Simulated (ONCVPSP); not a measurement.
# An odd input for ONCVPSP 4.0.1 (Au (Z = 79))

Command:

```bash
oncvpsp.x < Au.dat > Au.out
```

Input:

```
# ATOM AND REFERENCE CONFIGURATION
# atsym  z   nc   nv     iexc    psfile
  Au 79.00   10    4        3      upf
#
#   n    l    f
    1    0    2.00
    2    0    2.00
    2    1    6.00
    3    0    2.00
    3    1    6.00
    3    2   10.00
    4    0    2.00
    4    1    6.00
    4    2   10.00
    4    3   14.00
    5    0    2.00
    5    1    6.00
    5    2   10.00
    6    0    1.00
#
# PSEUDOPOTENTIAL AND OPTIMIZATION
# lmax
    2
#
#   l,   rc,      ep,       ncon, nbas, qcut
    0    1.50    0.00    4    7    9.50
    1    1.00    0.00    3    7    8.20
    2    4.80    0.00    5   10   11.10
#
# LOCAL POTENTIAL
# lloc, lpopt,  rc(5),   dvloc0
    4    5    0.75    4.00
#
# VANDERBILT-KLEINMAN-BYLANDER PROJECTORs
# l, nproj, debl
    0    2    2.80
    1    3    2.70
    2    2    2.10
#
# MODEL CORE CHARGE
# icmod, fcfact, rcfact
    1    0.70    0.00
#
# LOG DERIVATIVE ANALYSIS
# epsh1, epsh2, depsh
   -5.00    5.00    0.04
#
# OUTPUT GRID
# rlmax, drl
    6.00    0.01
#
# TEST CONFIGURATIONS
# ncnf
    4
# nvcnf
#   n    l    f
    4
    5    0    2.00
    5    1    6.00
    5    2   10.00
    6    0    0.00
#
    4
    5    0    2.00
    5    1    6.00
    5    2    9.00
    6    0    0.00
#
    4
    5    0    2.00
    5    1    6.00
    5    2    8.00
    6    0    0.00
#
    4
    5    0    2.00
    5    1    6.00
    5    2   10.00
    6    0    0.50
#
```

Output (end):

```

Calculating optimized projector #   2

 for l=   1

    Fraction of norm inside rc  0.061341
    Optimizing pswf for qcut=   8.20 a_B^-1,  ecut=  33.66 Ha
    Residual kinetic energy error=  1.21D-03 Ha

    Energy error per electron        Cutoff
         Ha          eV             Ha
         0.01000     0.27211       23.11
         0.00100     0.02721       34.92
         0.00010     0.00272      190.65
         0.00001     0.00027      307.58

Calculating optimized projector #   3

 for l=   1

    Fraction of norm inside rc  0.048969
    Optimizing pswf for qcut=   8.20 a_B^-1,  ecut=  33.66 Ha
    Residual kinetic energy error=  2.43D-03 Ha

    Energy error per electron        Cutoff
         Ha          eV             Ha
         0.01000     0.27211       25.96
         0.00100     0.02721       54.65
         0.00010     0.00272      140.57
         0.00001     0.00027      302.05

   Wellstate for l =  2  n = 10
     eigenvalue =   1.8385
     asymptotic potential =   2.3385
     half-point radius =  8.8869

Calculating optimized projector #   1

 for l=   2

    Fraction of norm inside rc  0.996724
    Optimizing pswf for qcut=  11.10 a_B^-1,  ecut=  61.64 Ha
    Residual kinetic energy error=  2.50D-11 Ha
 ERROR pspot:  first pseudo wave function has node,          program will stop
 ERROR pspot: try changing psp parameters for this l
```

This input was made by a single change from one that runs to its end. What was changed?

The change: rc of l = 2 set to 4.80 bohr. The program stops during the generation: "ERROR pspot: first pseudo wave function has node, program will stop".

Time and hardware: of two timed runs behind this (1 unconverged or failed), the shorter lasted 1.9 s of wall time and the longer 6 s, on one thread (processor not recorded).
